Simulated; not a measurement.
The numbers below are computed, except where a source is named.
Question: Species: Cm IV. Configuration: [Xe] 4f14 5d10 5f7 6s1 6p6 6f1 (not the ground configuration). Code: a radial shooting solver on a logarithmic mesh with Libxc functionals. Model: Dirac Kohn-Sham, PBE, spin-unpolarised, spherical densities, point nucleus; open shells fill j = l - 1/2 first. Some entries of the table are withheld. Estimate them.

orbital  occ.  eigenvalue (eV)  <r> (bohr)
1s1/2       2        -128675.7     0.01278
2s1/2       2        -24454.48     0.05281
2p1/2       2        -23603.24     0.04253
2p3/2       4        -18858.52     0.05333
3s1/2       2        -6282.962      0.1378
3p1/2       2        -5897.979      0.1292
3p3/2       4        -4792.328      0.1486
3d3/2       4        -4197.161      0.1278
3d5/2       6        -3978.706      0.1334
4s1/2       2        -1666.851      0.2984
4p1/2       2        -1491.591      0.2961
4p3/2       4        -1197.142      0.3337
4d3/2       4        -922.6351      0.3287
4d5/2       6        -869.3579      0.3397
4f5/2       6        -507.9228         (1)
4f7/2       8        -493.5400         (2)
5s1/2       2        -404.4212         (3)
5p1/2       2        -334.3215      0.6353
5p3/2       4        -261.0751      0.7149
5d3/2       4        -159.0912      0.7893
5d5/2       6        -148.1566      0.8167
6s1/2       1         -87.1653       1.330
6p1/2       2         -65.9430       1.464
6p3/2       4         -53.0899       1.675
5f5/2       6         -38.9373       1.154
5f7/2       1         -37.4551       1.181
6f5/2       1         -11.5114       4.477
6f7/2       0         -11.4330       4.520

Answer: 
(1) 4f5/2 <r> (bohr): 0.3250
(2) 4f7/2 <r> (bohr): 0.3303
(3) 5s1/2 <r> (bohr): 0.6137

The run behind this took 0.24 s on one thread (processor not recorded).
